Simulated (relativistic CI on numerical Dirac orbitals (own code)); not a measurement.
Radial Dirac CI calculation of Fm⁵⁺: levels, rates and radial parameters.

Command:

```sh
python run_levels.py task.json out
```

Input:

```
atom Fm  Z=100  charge=5  electrons=95
nucleus A=257  rms_radius_fm=5.8852
hamiltonian dirac-coulomb  breit=on  qed=on  c_scale=1
orbitals kli  potential=per-configuration
slater_scale 0.85
correlation p86
mixing on
configurations
  [Rn] 5f9
  [Xe] 4f14 5d10 5f11 6s2 6p4
  [Xe] 4f14 5d10 5f10 6s2 6p5
  [Rn] 5f8 6d
  [Xe] 4f14 5d10 5f10 6s 6p6
  [Xe] 4f14 5d10 5f11 6p6
  [Rn] 5f7 7s2
  [Xe] 4f14 5d10 5f9 6s 6p6 7s
end
```

Hardware: one thread of Neoverse-V1, on a shared host. Rates were computed among at most 500 levels.

**Question.** How large is the problem, and how long does it take?

**Answer.** 5481 determinants at the lowest M give 5481 levels; 76 SCF iterations in all; about 7.2 s of CPU and 0.27 GiB at the peak.
